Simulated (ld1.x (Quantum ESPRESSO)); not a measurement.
## An odd input for ld1.x (Quantum ESPRESSO) 7.5 (radon (Rn))

Command:

```bash
ld1.x < Rn.in > Rn.out
```

Input:

```
&input
   title='Rn', zed=86., rel=1, dft='PBE', iswitch=3,
   config='[Xe] 4f14 5d10 6s2 6p6',
   nld=3, rlderiv=2.60, eminld=-5.0, emaxld=5.0, deld=0.02
 /
 &inputp
   pseudotype=3, tm=.false., lloc=-1, rcloc=2.15,
   nlcc=.false.,
   which_augfun='PSQ', rmatch_augfun=0.65,
   file_pseudopw='Rn.UPF', file_wfcaegen='ae.wfc', file_wfcncgen='nc.wfc', file_beta='beta', file_chi='chi', file_wfcusgen='us.wfc'
 /
6
6S  1  0   2.00   0.00  1.60  1.80  0.0
6S  1  0   0.00   0.55  1.60  1.80  0.0
6P  2  1   6.00   0.00  1.80  2.40  0.0
6P  2  1   0.00   0.60  1.80  2.40  0.0
5D  3  2  10.00   0.00  0.85  1.15  0.0
5D  3  2   0.00   0.05  0.85  1.15  0.0
 &test
   configts(1)='5d10 6s2 6p6'
 /
```

This is an input that runs to its end, with one change: tm switched.

How does the run end?

The program runs through. The occupied levels of the test differ from the all-electron ones by at most 0.00000 Ry (unchanged input: 0.00000 Ry).

```
     dft =PBE   lsd =0 sic =0 latt =0  beta=0.20 tr2=1.0E-14
     mesh =1285 r(mesh) =  99.05277 xmin = -7.00 dx = 0.01250

     n l     nl             e AE (Ry)        e PS (Ry)    De AE-PS (Ry)
     3 2     5D   1(10.00)       -3.40048       -3.40048       -0.00000
     1 0     6S   1( 2.00)       -1.60805       -1.60806        0.00000
     2 1     6P   1( 6.00)       -0.56705       -0.56705        0.00000

     eps = 6.8E-17  iter =  6

     Etot =  -47113.202978 Ry,  -23556.601489 Ha, -641007.781760 eV
     Etotps =  -220.410239 Ry,    -110.205120 Ha,   -2998.834077 eV

     Ekin =     123.533034 Ry,      61.766517 Ha,    1680.752545 eV
     Encl =    -436.935172 Ry,    -218.467586 Ha,   -5944.805871 eV
     Ehrt =     186.248820 Ry,      93.124410 Ha,    2534.044283 eV
     Ecxc =     -21.629884 Ry,     -10.814942 Ha,    -294.289568 eV
     Epseu=     -71.627036 Ry,     -35.813518 Ha,    -974.535467 eV

     ---------------------- End of pseudopotential test ----------------------
```

Of two timed runs behind this, the shorter took 0.71 s of wall time and the longer 2.1 s, on one thread (processor not recorded).
